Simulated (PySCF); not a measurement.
The same groups moved round the core (furan fluoro+boryl). Gas-phase values, no solvent. One relaxed conformer stands for each flexible species; it need not be the lowest. Strings in code marks are SMILES.

Quantity: electronic energy of isomers of C4H4BFO relative to `Bc1ccc(F)o1`, in kJ/mol.

A: `Bc1ccoc1F`
B: `Bc1cc(F)co1`
C: `Bc1occc1F`
D: `Bc1cocc1F`
E: `Bc1coc(F)c1`

Problem. Rank these by electronic energy of isomers of C4H4BFO relative to `Bc1ccc(F)o1` (lowest first), as PBE-D3(BJ)/def2-TZVP // B3LYP-D3(BJ)/def2-SVP (PySCF) gives it.

Solution. C (13.79 kJ/mol), A (18.32 kJ/mol), B (24.01 kJ/mol), E (26.55 kJ/mol), D (36.91 kJ/mol)
